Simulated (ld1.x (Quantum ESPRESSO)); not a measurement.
# Pt (Z = 78): TM pseudisation with PBE, scalar-relativistic reference atom.

Pt (Z = 78), norm-conserving Troullier–Martins (Kleinman–Bylander form), made with ld1.x (Quantum ESPRESSO) 7.5 (PBE, scalar-relativistic). Core [Kr] 4d10 4f14, reference 5s2 5p6 5d8 6s2 6p0. Waves: 5p (bound): rc 1.80 bohr; 5d (bound): rc 2.30 bohr; 5s (bound): rc 1.15 bohr. Local part: the s channel. Core correction: Bessel-smoothed model core inside 0.72 bohr.

Occupied shells without a wave of their own: 6s. They enter only through the test configuration that unscreens the potential, and ld1.x also counts them in the model core charge.

What the tests gave:

```json
{
 "Cutoffs needed": "120 Ry and 200 Ry (the cutoffs (Ry, on a coarse ladder) from which the occupation-weighted sum of valence levels, in a spherical-Bessel basis at the reference potential, stays within 10 and 1 mRy of its value at 400 Ry)",
 "Ghost test": "no extra level below or beside the all-electron valence levels (p, d, s, f tested) (spherical-Bessel basis up to 400 Ry, 20 bohr box)",
 "Largest excitation error": "-1879 meV (all-electron minus pseudo) for 5s2 5p6 5d7 6s0 6p0, out of 7 test configurations"
}
```

The potential misses its own reference levels by up to 0.3 eV. ld1.x takes every shell without a wave as core, so the model core holds the 6s electrons as well and exchange and correlation see them twice. This cancels in the reference configuration, but the file is broken for other ones, and its errors say nothing about a proper core correction.

Generation and tests took about 2.7 s on one core of a shared server CPU.
